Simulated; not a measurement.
The gradient vanishes at this geometry of WH5 (point group D5h).

```xyz
6

W      0.0000     0.0000     0.0000
H      1.7494     0.0000     0.0000
H      0.5406     1.6638     0.0000
H     -1.4153     1.0283     0.0000
H     -1.4153    -1.0283     0.0000
H      0.5406    -1.6638     0.0000
```
Charge 0, spin multiplicity 2.

### Question
A frequency calculation with MP2/def2-TZVP with def2 ECPs, unrestricted, no frozen orbitals follows. What does it show?

### Answer
Saddle of order 3, 1275i, 1094i, 1094i cm⁻¹. Modes (cm⁻¹): 1275i, 1094i, 1094i, 609, 609, 925, 925, 1911, 1911, 1999, 1999, 2062. The lowest imaginary mode moves mainly H2, H3, H4, H5, H6. Stepping along it and relaxing lowers the energy by 56.4 kcal/mol: the bonds are kept, in a shape that is five-coordinate with largest angles of 118° and 118° (that point against this one: H–W 1.67 against 1.75 Å; sorted bond angles differing by up to 26°, perhaps another electronic state), and the point group is then C5v (minimum). Another start of this set ends 6.44 kcal/mol lower than the final point (five-coordinate with largest angles of 122° and 121°; that end against this one: H–W 1.67/1.68/1.71 against 1.67 Å; sorted bond angles differing by up to 41°, perhaps another electronic state; C2v). At the final point <S²> of the reference = 0.78. Spin–orbit coupling is left out, which matters for heavy atoms. The multiplicity was held at 2; other spin states were not compared, and one may lie lower.
